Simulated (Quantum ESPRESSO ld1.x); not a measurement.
All-electron atom: Es III in [Hg] 5f11 6p5 6d1 (not the ground configuration). Method: Dirac Kohn-Sham, HCTH/120, spin-unpolarised, spherical densities, point nucleus; open shells fill j = l - 1/2 first; computed with ld1.x of Quantum ESPRESSO 7.5.

Normalised radial functions P(r) = r R(r) (large component), r in bohr:

r,5d5/2,5f7/2,6d5/2
0.0009461,0.0000,0.0000,0.0000
0.001282,0.0000,0.0000,0.0000
0.001752,0.0001,0.0000,0.0000
0.002393,0.0003,0.0000,0.0001
0.003269,0.0006,0.0000,0.0002
0.004467,0.0015,0.0000,0.0004
0.006053,0.0035,0.0000,0.0009
0.00827,0.0081,0.0001,0.0020
0.0113,0.0182,0.0003,0.0045
0.01544,0.0395,0.0009,0.0099
0.02109,0.0816,0.0027,0.0204
0.02858,0.1554,0.0074,0.0389
0.03904,0.2747,0.0202,0.0687
0.05334,0.4251,0.0507,0.1061
0.07287,0.5372,0.1153,0.1336
0.09875,0.4751,0.2267,0.1169
0.1349,0.1097,0.3832,0.0241
0.1843,-0.4592,0.5127,-0.1176
0.2518,-0.7625,0.4753,-0.1858
0.344,-0.3258,0.1559,-0.0610
0.4662,0.6234,-0.3652,0.1784
0.6369,1.2980,-0.8458,0.2851
0.8701,1.1615,-1.0086,0.0845
1.189,0.6040,-0.8540,-0.2896
1.624,0.1882,-0.5683,-0.5868
2.201,0.0346,-0.3123,-0.6684
3.007,0.0030,-0.1351,-0.5527
4.108,0.0001,-0.0443,-0.3380
5.612,0.0000,-0.0093,-0.1340
7.667,0.0000,-0.0010,-0.0291

5d5/2: eigenvalue -143.19 eV, 2 radial nodes at r = 0.144, 0.385 bohr, <r> = 0.769 bohr, 90 % of the charge inside 1.12 bohr. 5f7/2: eigenvalue -20.835 eV, 1 radial node at r = 0.380 bohr, <r> = 1.14 bohr, 90 % of the charge inside 1.84 bohr. 6d5/2 (empty): eigenvalue -13.958 eV, 3 radial nodes at r = 0.143, 0.373, 0.938 bohr, <r> = 2.65 bohr, 90 % of the charge inside 4.06 bohr.

Cost: the calculation behind this took 1.6 s of wall time on one thread (processor not recorded).
